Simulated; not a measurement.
`S=C[CH2][GeH3]` → `S=[CH][GeH3]` + `[CH2]` (triplet) at 700 K and 1 bar (formal loss of a carbene).

Calculated with an electronic-structure code (gas phase, PBE0-D4/def2-TZVP geometries, no zero-point term in ΔE). CCSD(T)/CBS adds triple-zeta CCSD(T) − MP2 to the extrapolated MP2 energy (def2 sets, frozen cores). This one scheme is used for every species. Triplets are unrestricted, without spin–orbit coupling. For Ge outer-core shells are correlated without core-valence functions, which leaves a few kJ/mol of doubt a bond. Scalar relativity is left out up to krypton. One conformer a species, not always the lowest.

```
          species  CCSD(T)/CBS energy (Eh)  H − E (kJ/mol)  S (J/(mol·K))
 `S=C[CH2][GeH3]`              -2553.57019           249.5          447.2
   `S=[CH][GeH3]`              -2514.29743           158.0          392.8
`[CH2]` (triplet)                -39.09499            70.4          226.8
```

H − E and S are ideal-gas, rigid-rotor, harmonic terms from PBE0-D4/def2-TZVP, for one conformer and one mirror image of each species, with the whole ground term of open shells counted as degenerate. 1 Eh = 2625.50 kJ/mol, R = 8.31446 J/(mol·K).

Question: By hand: ΔE, ΔH, ΔS and ΔG.

Answer: ΔE = (-2514.29743) + (-39.09499) − (-2553.57019) = 0.17777 Eh = 466.7 kJ/mol. Δ(H − E) = 158.0 + 70.4 − 249.5 = -21.1, so ΔH = 445.6 kJ/mol. ΔS = 392.8 + 226.8 − 447.2 = 172.4 J/(mol·K). ΔG = 445.6 − 700 × (172.4)/1000 = 324.9 kJ/mol.

Question: By hand: the equilibrium constant, and the temperature at which ΔG would vanish if ΔH and ΔS stayed fixed.

Answer: log₁₀ K = −ΔG/(RT ln 10) = -24.2. ΔG = 0 at ΔH/ΔS = 2585 K, far beyond where these terms or the molecules hold.

The number of gas molecules changes by +1, which sets the sign of ΔS. A doubt of 5 kJ/mol in ΔE shifts log₁₀ K by 0.4 here. Other conformers and mirror images would add mixing entropy, several J/(mol·K) or more a flexible species. A triplet takes part, so the spin changes. These are equilibria of isolated gas molecules and say nothing of rates. Largest T1 diagnostic: 0.015 (customary marks: 0.02 for closed shells, 0.045 for open ones).

Wall-clock times of runs on species here (3 to 10 atoms): PBE0-D4/def2-TZVP relaxation (3 runs), 2.4 to 96 s each; PBE0-D4/def2-TZVP vibrational analysis (3 runs), 1.9 s to 2 min each. They ran on 2 to 4 threads of various AMD EPYC and Arm Neoverse processors (where recorded). Some hosts were shared, so the times are rough. The program was a development build.
